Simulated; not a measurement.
Basis sets compared for VO(H2O)(acac)2 (C₁₀H₁₆O₆V). Charge 0, multiplicity 2. Geometry PBE-D4/def2-SVP. The program on 2 threads of AMD EPYC 7R13 on a shared host and a share (18 GiB) of an NVIDIA H100 80GB HBM3; times are rough, and most runs start from earlier orbitals.

```xyz
33

C    -1.2728    2.5764   -0.6816
C    -2.5732    3.3409   -0.7607
C    -0.0480    3.2753   -0.6037
C     1.2122    2.6449   -0.5086
C     2.4671    3.4797   -0.4092
C     1.2933   -2.5606    0.3715
C     2.5775   -3.3077    0.6381
C     0.0693   -3.2634    0.2903
C    -1.1907   -2.6289    0.1979
C    -2.4567   -3.4464    0.2840
O     0.1656   -0.5451   -2.1388
O    -0.1340    0.4731    1.7544
O    -1.3914    1.3004   -0.6939
O     1.4008    1.3773   -0.4973
O     1.4120   -1.2869    0.2544
O    -1.3615   -1.3634    0.0592
V     0.0469   -0.0744   -0.6406
H     0.6369   -0.0952    1.9581
H    -0.8947   -0.1361    1.8490
H    -2.4317    4.4372   -0.7262
H    -3.1003    3.0666   -1.6984
H    -3.2320    3.0258    0.0750
H    -0.0788    4.3728   -0.5953
H     2.2622    4.5665   -0.3968
H     3.1323    3.2398   -1.2653
H     3.0214    3.1961    0.5098
H     2.4184   -4.3796    0.8558
H     3.2361   -3.2103   -0.2503
H     3.1165   -2.8288    1.4805
H     0.0910   -4.3544    0.4103
H    -2.2712   -4.5092    0.5243
H    -2.9893   -3.3801   -0.6878
H    -3.1333   -3.0021    1.0419
```

Single mean-field runs in def2-TZVP are fitted with def2-universal-jkfit.

Binding counts from free atoms (C triplet, O triplet, V quartet, H doublet) in the same basis, without a counterpoise term.

```json
{"level": "PBE-D4/def2-SVP", "functions": "335", "energy (Eh)": "-1784.3860", "HOMO (eV)": "-3.49", "LUMO (eV)": "-2.43", "binding per atom (eV)": "–", "wall time": "3.3 s"}
{"level": "PBE0-D4/def2-SVP", "functions": "335", "energy (Eh)": "-1784.3998", "HOMO (eV)": "-6.25", "LUMO (eV)": "-1.61", "binding per atom (eV)": "4.69", "wall time": "6.5 s"}
```

Task: Estimate the rows for PBE-D4/def2-TZVP (with forces), PBE0-D4/def2-TZVP.

Result: 
```
                         level  functions  energy (Eh)  HOMO (eV)  LUMO (eV)  binding per atom (eV)  wall time
PBE-D4/def2-TZVP (with forces)        637   -1785.4563      -3.60      -2.59                      –      4.8 s
             PBE0-D4/def2-TZVP        637   -1785.4614      -6.27      -1.71                      –        4 s
```
